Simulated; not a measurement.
## One step, two centres

1,2-elimination, with the central atom changed down its group and all else kept; in the first member these bonds form or tighten: H–N; these break or loosen: B–N, C–H.

Gas-phase electronic energies, without zero-point energy, by CCSD(T) at an estimated basis limit (MP2 extrapolated from triple and quadruple zeta, plus CCSD(T) − MP2 in triple zeta); the program, def2-TZVPP and QZVPP, frozen cores, on PBE0-D4/def2-TZVP structures. Extrapolation: Hartree–Fock as exp(−7.88 √X), correlation as X^−2.97. All energies, in kcal/mol, count from the reactant; the end structure is reached by relaxing down from the saddle. Brackets give SMILES, or, where every atom is bracketed, only which atoms are joined. Steps whose reference was doubtful or whose search ended elsewhere are left out.

| reactants | products | saddle | end structure | saddle by PBE-D4/TZ |
| --- | --- | --- | --- | --- |
| C₂H₈BN ([CH3][B]([CH3])[NH2]) | C₂H₅B ([CH2][B][CH3]) + NH₃, still joined by a dative B–N bond | 78.07 | 49.42 | 70.56 |
| C₂H₈AlN ([CH3][Al]([CH3])[NH2]) | C₂H₅Al ([CH2][Al][CH3]) + NH₃, still joined by a dative Al–N bond | ? | 56.47 | 64.37 |

What is the height of the saddle for C₂H₈AlN ([CH3][Al]([CH3])[NH2])? (To be estimated.)

Computed: 73.06 kcal/mol relative to the reactant, the lower of the two.

How do the PBE-D4 saddles lie against the coupled-cluster estimate?

Both lower, by 7.50 to 8.69 kcal/mol.

The T1 diagnostic stays at or below 0.012.

For scale, one of the runs: CCSD(T)/def2-TZVPP, 247 basis functions, launched by `dft run in.yaml --threads 4 --pin off --events-out ev --progress --plain --max-ram 9574MiB`. Hardware: 4 CPU threads of an Intel Xeon, shared host. Wall time 2.1 min; peak host memory 5 GiB.
